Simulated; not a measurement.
Consider the ligand exchange at the Al–C bond: `C=[CH][Al]([F])[SiH3]` + NH₃ → `[NH2][Al]([F])[SiH3]` + `C=C`.

Calculated with an electronic-structure code (gas phase, PBE0-D4/def2-TZVP geometries, no zero-point term in ΔE). CBS: MP2 limit from def2 TZ/QZ plus the TZ coupled-cluster correction, frozen cores. This one scheme is used for every species. Functionals use def2-TZVPP. Each species was taken in one conformer, which may not be the lowest.

```
             level  ΔE (kJ/mol)
         r2SCAN-D4        -88.2
           ωB97X-V        -87.3
           ωB97M-V        -86.8
     HF/def2-TZVPP        -95.9
SCS-MP2/def2-TZVPP        -89.6
    MP2/def2-QZVPP        -88.3
SCS-MP2/def2-QZVPP        -90.3
    CCSD/CBS(def2)        -89.8
```

Task: What does CCSD(T)/CBS give? (An estimate is asked.)

Result: The calculation gave: -87.5 kJ/mol. The listed levels differ from it by -0.7, 0.2, 0.7, -8.4, -2.1, -0.8, -2.8, -2.3 kJ/mol.

Largest T1 diagnostic among the species: 0.013.

The D4 term adds +4.0 kJ/mol with B3LYP and +2.4 kJ/mol with PBE0; it sums over pairs of atoms, weighted by their polarisabilities, and B3LYP, whose exchange is more repulsive, gets the larger term. In def2-TZVPP, CCSD(T) changes the Hartree–Fock value by +9.0 kJ/mol (the triples alone add +2.2 kJ/mol) and MP2 changes it by +8.2 kJ/mol.

B3LYP here is the variant with VWN-RPA as its local correlation; programs differ in this.

CCSD(T)/CBS has its own doubt, a few kJ/mol and more with outer-core shells, so smaller differences from it don't rank the levels.

Wall-clock times of runs on species here (4 to 11 atoms): PBE0-D4/def2-TZVPP single point (4 runs), 0.46 to 3.3 s each; wB97X-V/def2-TZVPP single point (4 runs), 1.5 to 9.5 s each; PBE0-D4/def2-TZVP relaxation (4 runs), 2.4 to 32 s each; CCSD(T)/def2-TZVPP single point (4 runs), 1.6 to 92 s each. They ran on 2 to 4 threads of various AMD EPYC, Arm Neoverse and Intel Xeon processors. The hosts were shared with other jobs. The program was a development build.
